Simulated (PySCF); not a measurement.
Compound: Sn(vinyl)(SiH3)3, C2H12Si3Sn.
Bonds: Sn1–C2, Sn1–Si7, Sn1–Si11, Sn1–Si15, C2–C3. Hydrogens: H4 on C2; H5, H6 on C3; H8, H9, H10 on Si7; H12, H13, H14 on Si11; H16, H17, H18 on Si15.

Method used: PySCF 2.14.0, PBE0-D3(BJ)/def2-SVP geometry optimisation, gas phase, def2 core potentials past Kr.

(1) How far are the bound atoms from Sn1?

(2) List the angles at Sn1.

(3) What is the shape at Sn1?

(4) What are the other bond lengths?

(5) Give some angles away from the centre.

(6) What are the rotational constants (commonest isotopes, rigid rotor)?

## Answers

(1) 4 atoms: C2 2.151 Å, Si11 2.567 Å, Si7 2.568 Å, Si15 2.569 Å. The nearest atom not counted as bound is H4, at 2.84 Å.

(2) 
| angle | degrees | distance of the outer atoms (Å) |
| --- | --- | --- |
| Si7–Sn1–Si11 | 111.5 | 4.24 |
| Si11–Sn1–Si15 | 110.1 | 4.21 |
| C2–Sn1–Si11 | 109.8 | 3.87 |
| Si7–Sn1–Si15 | 108.6 | 4.17 |
| C2–Sn1–Si15 | 108.5 | 3.84 |
| C2–Sn1–Si7 | 108.3 | 3.83 |

(3) Tetrahedral: angles from 108.3° to 111.5°; τ4 = (360° − α − β)/141° = 0.98 with α and β the two widest (0 for a square, 1 for a tetrahedron).

(4) C2–C3 1.335 Å; C2–H4 1.097 Å; C3–H5 1.097 Å; C3–H6 1.097 Å; Si7–H8 and 8 like bonds 1.496 Å.

(5) Sn1–C2–C3 123.1°.

(6) A = 976.2, B = 877.6, C = 802.0 MHz: an asymmetric top.

Point group: near Cs, missed by 0.20 Å at most; the miss may be what the optimiser left on a soft mode. Charge 0, singlet. Whether it is a minimum is left open (no frequencies).

Time: 8.2 min of wall time; peak memory 0.71 GiB. Hardware: an Arm Neoverse V1 with one thread, shared host with 32 logical CPUs at a one-minute load of 27. These figures are those of the optimisation.

One conformer stands for the species.
